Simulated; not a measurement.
The multiplicity was assumed; other spin states weren't computed.

Species: Al12C (charge 0, multiplicity 1).

Question: Give a relaxed geometry from B3LYP-D3(BJ)/def2-SVP.

Answer: the end point of this relaxation.
Z-matrix (Å, degrees):
```
C
Al 1 2.5408
Al 1 2.5410 2 116.57
Al 1 2.5410 2 116.56 3 72.00
Al 1 2.5412 2 116.57 4 -144.01
Al 1 2.5414 2 63.44 4 -108.00
Al 1 2.5415 2 63.43 6 144.00
Al 1 2.5416 2 116.56 7 36.00
Al 1 2.5416 2 63.44 7 144.00
Al 1 2.5416 2 116.56 7 107.99
Al 1 2.5416 2 63.44 7 -72.00
Al 1 2.5418 3 63.44 4 -72.00
Al 1 2.5419 2 63.44 7 72.00
```
